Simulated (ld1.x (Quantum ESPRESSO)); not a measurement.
# Pseudopotential generation for Sm (Z = 62): RRKJ, PBEsol, scalar-relativistic.

Sm (Z = 62), norm-conserving RRKJ (Kleinman–Bylander form), made with ld1.x (Quantum ESPRESSO) 7.5 (PBEsol, scalar-relativistic). Core [Kr] 4d10 4f6, reference 5s2 5p6 5d0 6s2 6p0. Waves: 5s (bound): rc 1.65 bohr; 5p (bound): rc 1.95 bohr; 5d (bound, empty): rc 3.25 bohr. Local part: all-electron potential smoothed inside 2.70 bohr (lloc = -1). Core correction: a·sin(br)/r model core inside 1.15 bohr. rho0 = 0.001.

Occupied shells without a wave of their own: 6s. They enter only through the test configuration that unscreens the potential, and ld1.x also counts them in the model core charge.

All-electron outer shells of the reference configuration (PBEsol, scalar-relativistic, ld1.x):

| shell | level (eV) | outermost node (bohr) | outermost maximum (bohr) |
| --- | --- | --- | --- |
| 4d | -128.69 | 0.28 | 0.59 |
| 5s | -43.30 | 0.69 | 1.27 |
| 5p | -23.25 | 0.74 | 1.43 |
| 6s | -3.60 | 1.70 | 3.66 |
| 4f | -2.51 | – | 0.61 |
| 5d | -1.70 | 0.84 | 2.17 |
| 6p | -1.19 | 2.06 | 4.94 |

**Question.** Does the generator finish with these settings?

**Answer.** No. ld1.x (Quantum ESPRESSO) 7.5 stopped with "run_pseudo: Errors in PS-KS equation": the pseudo-atom solver did not find the valence states with the expected number of nodes, which is the usual sign of a ghost state. Before that it printed "Warning: n=2, l=0 expected 1 nodes, found 2".

The calculation behind this lasted 0.5 s of wall time on one thread (processor not recorded).
